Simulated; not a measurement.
Task: Coulomb parameter of the 4f shell of the terbium ion Tb2+ in the model configuration [Xe] 4f7.5 5d1.5, as a second difference U = [E(n + 0.5) + E(n - 0.5) - 2 E(n)] / (0.5)^2 with all orbitals relaxed. "Bare": the charge of the atom changes with n. "Screened": the 5d shell takes up the change at fixed total charge, which measures U(4f,4f) + U(5d,5d) - 2 U(4f,5d). All-electron calculation, scalar-relativistic Kohn-Sham, PBE, spin-unpolarised, spherical densities, finite nucleus; Fermi nuclear charge, rms radius 5.06 fm. Program: a radial shooting solver on a logarithmic mesh with Libxc functionals. Estimate both.

Result: U(bare) = 17.608 eV, U(screened by 5d) = 5.362 eV, against the Slater integral F0(4f,4f) = 31.167 eV with frozen orbitals.

Cost: 5 timed runs behind this took 0.15 to 0.16 s of wall time each (median 0.15 s), on one thread (processor not recorded).
